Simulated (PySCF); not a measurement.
# How the electrostatic solvation energy scales with the dielectric constant

System: BaF (SMILES [F][Ba+]), charge +1, singlet, at a GFN2-xTB geometry (such geometries of metal compounds can be far from the true shape) (core potentials on Ba). Level: PBE/def2-TZVP in PySCF. Sums are taken with unrounded values, so a last digit can differ.

IEF-PCM at a fixed geometry gives E(solvent) - E(gas) = -74.09 kcal/mol in water (ε = 78.3553). Other solvents: dimethylsulfoxide (ε = 46.826), acetonitrile (ε = 35.688), dichloromethane (ε = 8.93), chloroform (ε = 4.7113).

Q: Estimate the other solvents by scaling with f(ε) = 1 - 1/ε (Born, for a charge).

A: f = 0.9872 for water; each estimate is -74.09 × f(ε)/0.9872.
| solvent | f(ε) | estimate (kcal/mol) | IEF-PCM run (kcal/mol) |
|---|---|---|---|
| dimethylsulfoxide | 0.9786 | -73.44 | -73.34 |
| acetonitrile | 0.9720 | -72.94 | -72.76 |
| dichloromethane | 0.8880 | -66.64 | -65.62 |
| chloroform | 0.7877 | -59.12 | -57.39 |
A sphere with this energy has the Born radius q²f/(2|ΔE|) = 2.21 Å. Cavity and dispersion terms are in neither column.
